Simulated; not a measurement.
Reactions of `C[B](C)[AlH2]`.

Calculated with an electronic-structure code (gas phase, PBE0-D4/def2-TZVP geometries, no zero-point term in ΔE). CBS: MP2 limit from def2 TZ/QZ plus the TZ coupled-cluster correction, frozen cores. This one scheme is used for every species. DFT in def2-TZVPP. Triplets are unrestricted, without spin–orbit coupling. Elements past krypton have def2 core potentials. For Cd outer-core shells are correlated without core-valence functions, which leaves a few kJ/mol of doubt a bond. Each species was taken in one conformer, which may not be the lowest. Close contacts that the SMILES don't draw, and that count in the energies: Cl···Al 2.57 Å in `O[Si](F)([AlH2])CCl`.

| reaction | HF/CBS(def2) (eV) | ωB97X-V (eV) |
| --- | --- | --- |
| `C[B](C)[AlH2]` + `O[Si](F)(F)CCl` → `O[Si](F)([AlH2])CCl` + `CB(C)F` | -0.24 | -0.50 |
| `C[B](C)[AlH2]` + H₂ → `C[BH][AlH2]` + CH₄ | -0.49 | -0.25 |
| `C[B](C)[AlH2]` → `C[BH][AlH2]` + `[CH2]` (triplet) | 3.39 | 5.09 |
| `C[B](C)[AlH2]` + `CB[SiH2][SiH2]Cl` → `CB(C)Cl` + `CB[SiH2][SiH2][AlH2]` | -0.45 | -0.69 |
| `C[B](C)[AlH2]` + H–F → `CB(C)F` + `[AlH3]` | -2.30 | -2.06 |
| `C[B](C)[AlH2]` + `[NH2][Cd][SH]` → `C[S][Cd][NH2]` + `C[BH][AlH2]` | 0.72 | 0.75 |
| `C[B](C)[AlH2]` + CH₃OH → `CO[B](C)[AlH2]` + CH₄ | -1.50 | -1.51 |
| `C[B](C)[AlH2]` + `CC(C)N` → `CC(C)[NH][AlH2]` + `CBC` | -1.51 | -1.42 |
| `C[B](C)[AlH2]` + H₂S → `CB(C)S` + `[AlH3]` | -1.36 | -1.35 |
| `C[B](C)[AlH2]` + silanol → `CB(C)O[SiH3]` + `[AlH3]` | -2.01 | -1.86 |

Q: Give the CCSD(T)/CBS values in the same order. (An estimate is asked.)

A: The calculation gave: -0.43, -0.22, 4.99, -0.71, -1.95, 0.76, -1.50, -1.44, -1.35, -1.84 eV.

Largest T1 diagnostic: 0.014, for `[NH2][Cd][SH]`.

Wall times of runs on species here (2 to 15 atoms): PBE0-D4/def2-TZVPP single point (24 runs), 0.05 to 6 s each; wB97X-V/def2-TZVPP single point (24 runs), 0.15 to 16 s each; PBE0-D4/def2-TZVP relaxation (24 runs), 0.15 s to 5 min each; CCSD(T)/def2-TZVPP single point (24 runs), 0.1 s to 20 min each; PBE0-D4/def2-TZVP vibrational analysis (22 runs), 0.15 s to 5.7 min each. They ran on 2 to 4 threads of various AMD EPYC and Arm Neoverse processors (where recorded). Some hosts were shared, and the program was a development build.
